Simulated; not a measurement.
## Molecular dynamics of CH9ClOSi2

input.yaml

```yaml
crystal:
  periodic: [false, false, false]
  atoms:
    - { symbol: Si, position_ang: [0.053, 1.0889, 0.0864] }
    - { symbol: Cl, position_ang: [0.5616, 0.2718, -2.2148] }
    - { symbol: O, position_ang: [-1.0701, -0.0482, 0.2429] }
    - { symbol: Si, position_ang: [-2.1676, -1.1534, -0.2416] }
    - { symbol: H, position_ang: [-0.1789, 2.2891, -0.6963] }
    - { symbol: H, position_ang: [0.0364, 1.5886, 1.4756] }
    - { symbol: H, position_ang: [1.4624, 0.052, -0.7248] }
    - { symbol: C, position_ang: [1.9447, 0.1241, 0.5773] }
    - { symbol: H, position_ang: [-2.241, -2.0503, 0.9099] }
    - { symbol: H, position_ang: [-1.6839, -1.8363, -1.4357] }
    - { symbol: H, position_ang: [-3.4033, -0.4125, -0.4825] }
    - { symbol: H, position_ang: [2.7505, -0.5074, 0.1845] }
    - { symbol: H, position_ang: [2.4246, 1.0301, 0.9227] }
    - { symbol: H, position_ang: [1.5116, -0.4365, 1.3964] }
magnetization:
  spin_polarized: true
basis:
  gaussian: { orbitals: STO-3G }
hamiltonian:
  xc: pbe0
md:
  timestep: 0.5
  n_steps: 150
  ensemble: nve
  temperature: 100.0
  initial_velocities: maxwell_boltzmann
  seed: 283890
```

Command:

```bash
$ dft run input.yaml --threads 1 --pin off --max-ram 2048MiB --backend cpu --events-out ev --progress --plain --runs-dir out
```

It starts from a rough guess of a transition structure, not a stationary point.

Output, in part (one step line in 2, the closing report, with atoms numbered from 0):

```
md step     0: t =     0.00 fs  T =   100.0 K  F+E_penalty+E_count = -31132.91626113 eV  E_kin = 0.155112 eV  conserved = -31132.76114913 eV  (23 SCF iters)
md step     2: t =     1.00 fs  T =    98.0 K  F+E_penalty+E_count = -31132.91252276 eV  E_kin = 0.152054 eV  conserved = -31132.76046909 eV  (21 SCF iters)
md step     4: t =     2.00 fs  T =   110.5 K  F+E_penalty+E_count = -31132.93147764 eV  E_kin = 0.171464 eV  conserved = -31132.76001388 eV  (22 SCF iters)
md step     6: t =     3.00 fs  T =   152.7 K  F+E_penalty+E_count = -31132.99741037 eV  E_kin = 0.236803 eV  conserved = -31132.76060786 eV  (21 SCF iters)
md step     8: t =     4.00 fs  T =   204.5 K  F+E_penalty+E_count = -31133.07835833 eV  E_kin = 0.317155 eV  conserved = -31132.76120307 eV  (22 SCF iters)
md step    10: t =     5.00 fs  T =   244.2 K  F+E_penalty+E_count = -31133.13975393 eV  E_kin = 0.378739 eV  conserved = -31132.76101474 eV  (27 SCF iters)
md step    12: t =     6.00 fs  T =   277.5 K  F+E_penalty+E_count = -31133.19089043 eV  E_kin = 0.430397 eV  conserved = -31132.76049296 eV  (27 SCF iters)
md step    14: t =     7.00 fs  T =   323.6 K  F+E_penalty+E_count = -31133.26241928 eV  E_kin = 0.501908 eV  conserved = -31132.76051091 eV  (27 SCF iters)
md step    16: t =     8.00 fs  T =   382.4 K  F+E_penalty+E_count = -31133.35475568 eV  E_kin = 0.593116 eV  conserved = -31132.76163981 eV  (27 SCF iters)
md step    18: t =     9.00 fs  T =   417.2 K  F+E_penalty+E_count = -31133.41004501 eV  E_kin = 0.647103 eV  conserved = -31132.76294159 eV  (27 SCF iters)
md step    20: t =    10.00 fs  T =   395.1 K  F+E_penalty+E_count = -31133.37473896 eV  E_kin = 0.612908 eV  conserved = -31132.76183067 eV  (27 SCF iters)
md step    22: t =    11.00 fs  T =   367.0 K  F+E_penalty+E_count = -31133.32848634 eV  E_kin = 0.569265 eV  conserved = -31132.75922165 eV  (27 SCF iters)
md step    24: t =    12.00 fs  T =   419.5 K  F+E_penalty+E_count = -31133.41081863 eV  E_kin = 0.650631 eV  conserved = -31132.76018799 eV  (28 SCF iters)
md step    26: t =    13.00 fs  T =   521.0 K  F+E_penalty+E_count = -31133.57105923 eV  E_kin = 0.808162 eV  conserved = -31132.76289721 eV  (27 SCF iters)
md step    28: t =    14.00 fs  T =   576.1 K  F+E_penalty+E_count = -31133.65654981 eV  E_kin = 0.893574 eV  conserved = -31132.76297592 eV  (26 SCF iters)
md step    30: t =    15.00 fs  T =   573.5 K  F+E_penalty+E_count = -31133.65063855 eV  E_kin = 0.889591 eV  conserved = -31132.76104800 eV  (27 SCF iters)
md step    32: t =    16.00 fs  T =   581.0 K  F+E_penalty+E_count = -31133.66060477 eV  E_kin = 0.901230 eV  conserved = -31132.75937457 eV  (27 SCF iters)
md step    34: t =    17.00 fs  T =   661.7 K  F+E_penalty+E_count = -31133.78568668 eV  E_kin = 1.026342 eV  conserved = -31132.75934485 eV  (26 SCF iters)
md step    36: t =    18.00 fs  T =   815.5 K  F+E_penalty+E_count = -31134.02615400 eV  E_kin = 1.264866 eV  conserved = -31132.76128781 eV  (26 SCF iters)
md step    38: t =    19.00 fs  T =   969.1 K  F+E_penalty+E_count = -31134.26703957 eV  E_kin = 1.503125 eV  conserved = -31132.76391465 eV  (24 SCF iters)
md step    40: t =    20.00 fs  T =  1036.9 K  F+E_penalty+E_count = -31134.37180846 eV  E_kin = 1.608351 eV  conserved = -31132.76345698 eV  (26 SCF iters)
md step    42: t =    21.00 fs  T =  1053.6 K  F+E_penalty+E_count = -31134.39333168 eV  E_kin = 1.634293 eV  conserved = -31132.75903870 eV  (26 SCF iters)
md step    44: t =    22.00 fs  T =  1165.6 K  F+E_penalty+E_count = -31134.56748535 eV  E_kin = 1.807980 eV  conserved = -31132.75950505 eV  (26 SCF iters)
md step    46: t =    23.00 fs  T =  1357.5 K  F+E_penalty+E_count = -31134.86964291 eV  E_kin = 2.105641 eV  conserved = -31132.76400191 eV  (26 SCF iters)
md step    48: t =    24.00 fs  T =  1478.3 K  F+E_penalty+E_count = -31135.05705252 eV  E_kin = 2.293084 eV  conserved = -31132.76396838 eV  (26 SCF iters)
md step    50: t =    25.00 fs  T =  1512.3 K  F+E_penalty+E_count = -31135.10699788 eV  E_kin = 2.345744 eV  conserved = -31132.76125361 eV  (26 SCF iters)
md step    52: t =    26.00 fs  T =  1552.7 K  F+E_penalty+E_count = -31135.16804384 eV  E_kin = 2.408436 eV  conserved = -31132.75960770 eV  (26 SCF iters)
md step    54: t =    27.00 fs  T =  1664.2 K  F+E_penalty+E_count = -31135.34148046 eV  E_kin = 2.581431 eV  conserved = -31132.76004974 eV  (26 SCF iters)
md step    56: t =    28.00 fs  T =  1830.5 K  F+E_penalty+E_count = -31135.60153038 eV  E_kin = 2.839282 eV  conserved = -31132.76224827 eV  (26 SCF iters)
md step    58: t =    29.00 fs  T =  1970.3 K  F+E_penalty+E_count = -31135.82042267 eV  E_kin = 3.056249 eV  conserved = -31132.76417350 eV  (26 SCF iters)
md step    60: t =    30.00 fs  T =  2025.8 K  F+E_penalty+E_count = -31135.90452310 eV  E_kin = 3.142263 eV  conserved = -31132.76226042 eV  (25 SCF iters)
md step    62: t =    31.00 fs  T =  2071.0 K  F+E_penalty+E_count = -31135.97161117 eV  E_kin = 3.212401 eV  conserved = -31132.75921000 eV  (23 SCF iters)
md step    64: t =    32.00 fs  T =  2201.7 K  F+E_penalty+E_count = -31136.17661597 eV  E_kin = 3.415035 eV  conserved = -31132.76158110 eV  (22 SCF iters)
md step    66: t =    33.00 fs  T =  2345.0 K  F+E_penalty+E_count = -31136.40132539 eV  E_kin = 3.637389 eV  conserved = -31132.76393639 eV  (23 SCF iters)
md step    68: t =    34.00 fs  T =  2412.3 K  F+E_penalty+E_count = -31136.50476870 eV  E_kin = 3.741784 eV  conserved = -31132.76298459 eV  (26 SCF iters)
md step    70: t =    35.00 fs  T =  2425.3 K  F+E_penalty+E_count = -31136.52344852 eV  E_kin = 3.761931 eV  conserved = -31132.76151740 eV  (26 SCF iters)
md step    72: t =    36.00 fs  T =  2438.9 K  F+E_penalty+E_count = -31136.54387712 eV  E_kin = 3.783075 eV  conserved = -31132.76080254 eV  (25 SCF iters)
md step    74: t =    37.00 fs  T =  2481.6 K  F+E_penalty+E_count = -31136.61044475 eV  E_kin = 3.849214 eV  conserved = -31132.76123057 eV  (26 SCF iters)
md step    76: t =    38.00 fs  T =  2535.6 K  F+E_penalty+E_count = -31136.69587960 eV  E_kin = 3.933049 eV  conserved = -31132.76283025 eV  (26 SCF iters)
md step    78: t =    39.00 fs  T =  2545.7 K  F+E_penalty+E_count = -31136.71229785 eV  E_kin = 3.948672 eV  conserved = -31132.76362557 eV  (24 SCF iters)
md step    80: t =    40.00 fs  T =  2492.8 K  F+E_penalty+E_count = -31136.62835920 eV  E_kin = 3.866662 eV  conserved = -31132.76169702 eV  (25 SCF iters)
md step    82: t =    41.00 fs  T =  2443.3 K  F+E_penalty+E_count = -31136.55065341 eV  E_kin = 3.789889 eV  conserved = -31132.76076483 eV  (23 SCF iters)
md step    84: t =    42.00 fs  T =  2429.4 K  F+E_penalty+E_count = -31136.53065714 eV  E_kin = 3.768245 eV  conserved = -31132.76241201 eV  (22 SCF iters)
md step    86: t =    43.00 fs  T =  2402.3 K  F+E_penalty+E_count = -31136.48879406 eV  E_kin = 3.726230 eV  conserved = -31132.76256443 eV  (26 SCF iters)
md step    88: t =    44.00 fs  T =  2347.6 K  F+E_penalty+E_count = -31136.40348301 eV  E_kin = 3.641456 eV  conserved = -31132.76202684 eV  (26 SCF iters)
md step    90: t =    45.00 fs  T =  2281.3 K  F+E_penalty+E_count = -31136.30023765 eV  E_kin = 3.538621 eV  conserved = -31132.76161702 eV  (26 SCF iters)
md step    92: t =    46.00 fs  T =  2221.1 K  F+E_penalty+E_count = -31136.20594113 eV  E_kin = 3.445125 eV  conserved = -31132.76081590 eV  (26 SCF iters)
md step    94: t =    47.00 fs  T =  2193.1 K  F+E_penalty+E_count = -31136.16241335 eV  E_kin = 3.401723 eV  conserved = -31132.76069072 eV  (26 SCF iters)
md step    96: t =    48.00 fs  T =  2200.8 K  F+E_penalty+E_count = -31136.17520110 eV  E_kin = 3.413651 eV  conserved = -31132.76155019 eV  (26 SCF iters)
md step    98: t =    49.00 fs  T =  2217.2 K  F+E_penalty+E_count = -31136.20109756 eV  E_kin = 3.439199 eV  conserved = -31132.76189892 eV  (24 SCF iters)
md step   100: t =    50.00 fs  T =  2232.1 K  F+E_penalty+E_count = -31136.22384750 eV  E_kin = 3.462259 eV  conserved = -31132.76158886 eV  (26 SCF iters)
md step   102: t =    51.00 fs  T =  2253.5 K  F+E_penalty+E_count = -31136.25751732 eV  E_kin = 3.495491 eV  conserved = -31132.76202588 eV  (26 SCF iters)
md step   104: t =    52.00 fs  T =  2275.3 K  F+E_penalty+E_count = -31136.29076190 eV  E_kin = 3.529308 eV  conserved = -31132.76145375 eV  (25 SCF iters)
md step   106: t =    53.00 fs  T =  2317.1 K  F+E_penalty+E_count = -31136.35514594 eV  E_kin = 3.594123 eV  conserved = -31132.76102323 eV  (26 SCF iters)
md step   108: t =    54.00 fs  T =  2385.7 K  F+E_penalty+E_count = -31136.46317039 eV  E_kin = 3.700482 eV  conserved = -31132.76268820 eV  (26 SCF iters)
md step   110: t =    55.00 fs  T =  2426.0 K  F+E_penalty+E_count = -31136.52616243 eV  E_kin = 3.763078 eV  conserved = -31132.76308446 eV  (26 SCF iters)
md step   112: t =    56.00 fs  T =  2418.9 K  F+E_penalty+E_count = -31136.51375088 eV  E_kin = 3.751966 eV  conserved = -31132.76178508 eV  (26 SCF iters)
md step   114: t =    57.00 fs  T =  2404.6 K  F+E_penalty+E_count = -31136.49080770 eV  E_kin = 3.729787 eV  conserved = -31132.76102055 eV  (26 SCF iters)
md step   116: t =    58.00 fs  T =  2411.4 K  F+E_penalty+E_count = -31136.50165437 eV  E_kin = 3.740308 eV  conserved = -31132.76134604 eV  (26 SCF iters)
md step   118: t =    59.00 fs  T =  2428.5 K  F+E_penalty+E_count = -31136.52906521 eV  E_kin = 3.766905 eV  conserved = -31132.76216047 eV  (26 SCF iters)
md step   120: t =    60.00 fs  T =  2423.5 K  F+E_penalty+E_count = -31136.52231349 eV  E_kin = 3.759117 eV  conserved = -31132.76319685 eV  (26 SCF iters)
md step   122: t =    61.00 fs  T =  2364.0 K  F+E_penalty+E_count = -31136.42946775 eV  E_kin = 3.666772 eV  conserved = -31132.76269565 eV  (25 SCF iters)
md step   124: t =    62.00 fs  T =  2280.6 K  F+E_penalty+E_count = -31136.29740039 eV  E_kin = 3.537413 eV  conserved = -31132.75998733 eV  (25 SCF iters)
md step   126: t =    63.00 fs  T =  2262.3 K  F+E_penalty+E_count = -31136.26963389 eV  E_kin = 3.509080 eV  conserved = -31132.76055410 eV  (25 SCF iters)
md step   128: t =    64.00 fs  T =  2289.5 K  F+E_penalty+E_count = -31136.31474644 eV  E_kin = 3.551227 eV  conserved = -31132.76351918 eV  (25 SCF iters)
md step   130: t =    65.00 fs  T =  2261.9 K  F+E_penalty+E_count = -31136.27176093 eV  E_kin = 3.508552 eV  conserved = -31132.76320909 eV  (25 SCF iters)
md step   132: t =    66.00 fs  T =  2179.1 K  F+E_penalty+E_count = -31136.14107973 eV  E_kin = 3.380017 eV  conserved = -31132.76106226 eV  (25 SCF iters)
md step   134: t =    67.00 fs  T =  2114.9 K  F+E_penalty+E_count = -31136.04033269 eV  E_kin = 3.280451 eV  conserved = -31132.75988212 eV  (25 SCF iters)
md step   136: t =    68.00 fs  T =  2115.0 K  F+E_penalty+E_count = -31136.04105017 eV  E_kin = 3.280599 eV  conserved = -31132.76045158 eV  (27 SCF iters)
md step   138: t =    69.00 fs  T =  2156.1 K  F+E_penalty+E_count = -31136.10700115 eV  E_kin = 3.344381 eV  conserved = -31132.76261983 eV  (26 SCF iters)
md step   140: t =    70.00 fs  T =  2157.5 K  F+E_penalty+E_count = -31136.11095331 eV  E_kin = 3.346549 eV  conserved = -31132.76440434 eV  (26 SCF iters)
md step   142: t =    71.00 fs  T =  2067.6 K  F+E_penalty+E_count = -31135.96915697 eV  E_kin = 3.207106 eV  conserved = -31132.76205144 eV  (26 SCF iters)
md step   144: t =    72.00 fs  T =  1977.5 K  F+E_penalty+E_count = -31135.82597748 eV  E_kin = 3.067374 eV  conserved = -31132.75860325 eV  (26 SCF iters)
md step   146: t =    73.00 fs  T =  1996.7 K  F+E_penalty+E_count = -31135.85843387 eV  E_kin = 3.097073 eV  conserved = -31132.76136128 eV  (26 SCF iters)
md step   148: t =    74.00 fs  T =  2038.6 K  F+E_penalty+E_count = -31135.92642156 eV  E_kin = 3.162047 eV  conserved = -31132.76437451 eV  (26 SCF iters)
md step   150: t =    75.00 fs  T =  1992.6 K  F+E_penalty+E_count = -31135.85368170 eV  E_kin = 3.090799 eV  conserved = -31132.76288231 eV  (24 SCF iters)
Total energy: -31135.85370545 eV, -1144.2215190357 hartree
Atom 0 at    -1.117261     1.340847    -0.475617 Å, force     2.804422     0.934269    -2.439357 eV/Å
Atom 1 at     0.642043     0.393509    -1.836872 Å, force    -2.017143     1.787966     1.738890 eV/Å
Atom 2 at    -1.309229     0.115584     0.588450 Å, force     0.063924    -0.025497     1.511837 eV/Å
Atom 3 at    -2.149184    -1.026372    -0.308524 Å, force    -1.924740    -3.154973    -0.839281 eV/Å
Atom 4 at    -2.205614     1.365456    -1.410932 Å, force    -0.192166     0.364047    -0.372898 eV/Å
Atom 5 at    -0.928949     2.677810     0.112695 Å, force     0.424797    -0.716856    -0.166108 eV/Å
Atom 6 at     5.031128    -1.121047    -0.118929 Å, force    -0.358185    -0.163849     0.508329 eV/Å
Atom 7 at     4.239205    -1.016187     0.649250 Å, force    -0.355861     1.302293     0.259226 eV/Å
Atom 8 at    -2.194607    -2.350571     0.288971 Å, force     0.429908     0.419305     0.308928 eV/Å
Atom 9 at    -1.614738    -1.179872    -1.640159 Å, force     0.101964     0.002144     0.049482 eV/Å
Atom 10 at    -3.557858    -0.697262    -0.482582 Å, force     0.309679     0.388146     0.211086 eV/Å
Atom 11 at     4.606537    -1.305233     1.669211 Å, force    -0.337000     0.167343    -1.092523 eV/Å
Atom 12 at     3.920063     0.068974     0.661064 Å, force     0.511281    -1.258356     0.131477 eV/Å
Atom 13 at     3.341067    -1.593110     0.360960 Å, force     0.539120    -0.045984     0.190913 eV/Å
Dipole moment:    -0.656704     0.307068     0.388617 e Å
```

All steps were run. The conserved energy stayed within 0.25 meV per atom of its start (net change -0.12 meV per atom), so the integration is sound. The kinetic energy rose, since the run started high on the potential surface and went downhill. It ends in pieces (CH4 + ClH5OSi2), so much of that is their flight and rotation, not heat. A run of 0.075 ps of so small a system gives no equilibrium averages. The orbitals were unrestricted but ended closed-shell. Limits of this set-up: minimal basis.

The planned step would form Si1–C8, Cl2–H7 and break Si1–Cl2, H7–C8. These pairs go: Si1–C8 2.18 → 5.96 Å, Cl2–H7 1.75 → 4.95 Å, Si1–Cl2 2.49 → 2.42 Å, H7–C8 1.39 → 1.11 Å. In the last frame they stand as before the step (other bonds may differ from the relaxed reactants and products). It ends as CH4 + ClH5OSi2. Pairs count as bonded within 1.25 times the sum of covalent radii (0.12 Å more for H–H).

Last frame:

```xyz
14
Properties=species:S:1:pos:R:3
Si -1.117 1.341 -0.476
Cl 0.642 0.394 -1.837
O -1.309 0.116 0.588
Si -2.149 -1.026 -0.308
H -2.206 1.365 -1.411
H -0.929 2.678 0.113
H 5.031 -1.121 -0.119
C 4.239 -1.016 0.649
H -2.195 -2.351 0.289
H -1.615 -1.180 -1.640
H -3.558 -0.697 -0.483
H 4.606 -1.305 1.669
H 3.920 0.069 0.661
H 3.341 -1.593 0.361
```

The run took 12 min on 1 thread of Arm Neoverse V1 (shared host), peak memory 0.18 GiB.
